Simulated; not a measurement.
Values are calculated unless marked as measured or tabulated.
The seaborgium ion Sg2+ inside a hard spherical wall (all orbitals vanish at R), configuration held at [Rn] 5f14 6d3 7s1 and not refilled when levels cross. Level of theory: scalar-relativistic Kohn-Sham, r2SCAN, spin-unpolarised, spherical densities, finite nucleus; meta-GGA in the generalised Kohn-Sham scheme; Fermi nuclear charge, rms radius 5.97 fm (estimated from 0.836 A^(1/3) + 0.57 fm) (a radial shooting solver on a logarithmic mesh with Libxc functionals). Eigenvalues in eV, with the zero of energy where the potential of the charges vanishes at infinity; a dash marks a level that is unbound or too diffuse for the functional's potential to be trusted. A positive occupied level is held by the wall or, in an anion where self-interaction has pushed it up, behind a barrier. The pressure on the wall is -dE/dV.

R (bohr)  E (hartree)  kinetic (hartree)    e(6p)    e(5f)    e(7s)    e(6d)  e(7p, empty)  e(7d, empty)  pressure (GPa)
free      -40458.4924          51260.467  -59.475  -48.596  -21.604  -20.108       -12.746             -               0
20        -40458.4924          51260.467  -59.475  -48.596  -21.604  -20.108       -12.746             -        < 0.0001
15        -40458.4924          51260.467  -59.475  -48.596  -21.604  -20.108       -12.746             -        < 0.0001
10        -40458.4924          51260.467  -59.475  -48.596  -21.604  -20.108       -12.743        -5.662        < 0.0001
8         -40458.4923          51260.469  -59.469  -48.589  -21.598  -20.102       -12.684        -4.791         0.00874
5         -40458.4533          51260.805  -58.667  -47.721  -20.569  -19.327        -9.617         5.099            6.57
2.5       -40454.2383          51281.691  -40.292  -27.621   31.422    7.812        72.269        125.66            3610

Run times: 7 timed runs behind this needed 0.16 to 0.17 s of wall time each (median 0.17 s), on one thread (processor not recorded).
